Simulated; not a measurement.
Species: neutral hassium. Configuration: [Rn] 5f14 6d(up 5, down 1) 7s2 (the NIST ground configuration). Calculated with a radial shooting solver on a logarithmic mesh with Libxc functionals: scalar-relativistic Kohn-Sham, r2SCAN, spin-polarised, spherical densities, finite nucleus; meta-GGA in the generalised Kohn-Sham scheme; Fermi nuclear charge, rms radius 5.97 fm (estimated from 0.836 A^(1/3) + 0.57 fm). Some entries of the table are withheld. Estimate them.

orbital  occ.  eigenvalue (eV)  <r> (bohr)
1s down     1        -174301.0     0.01051
1s up       1        -174301.0     0.01051
2s up       1        -34895.60     0.04407
2s down     1        -34895.44     0.04407
2p up       3        -26883.03     0.04358
2p down     3        -26882.89     0.04358
3s up       1        -9269.578      0.1146
3s down     1        -9269.562      0.1146
3p up       3        -7114.334      0.1231
3p down     3        -7114.313      0.1231
3d up       5        -5697.782      0.1133
3d down     5        -5697.697      0.1133
4s up       1        -2596.237      0.2448
4s down     1        -2596.143      0.2448
4p up       3        -1896.255      0.2716
4p down     3        -1896.192      0.2716
4d up       5        -1354.179      0.2806
4d down     5        -1354.088      0.2806
4f up       7        -836.2320      0.2680
4f down     7        -836.1345      0.2679
5s up       1        -644.3740      0.4891
5s down     1        -644.0664      0.4892
5p up       3        -415.9753      0.5609
5p down     3        -415.7318      0.5610
5d up       5        -222.1138      0.6371
5d down     5        -221.9203      0.6371
6s up       1        -106.5779       1.033
6s down     1        -105.6148       1.025
6p up       3         -49.2068       1.305
6p down     3         -46.9381       1.287
5f up       7         -43.7245      0.8034
5f down     7         -43.2723      0.7982
7s up       1              (1)       2.699
7s down     1              (2)       2.919
6d up       5              (3)       2.037
6d down     1              (4)       2.168

Answer. 
(1) 7s up eigenvalue (eV): -8.8069
(2) 7s down eigenvalue (eV): -6.7342
(3) 6d up eigenvalue (eV): -6.4087
(4) 6d down eigenvalue (eV): -3.5327

The calculation behind this took 0.4 s of wall time on one thread (processor not recorded).
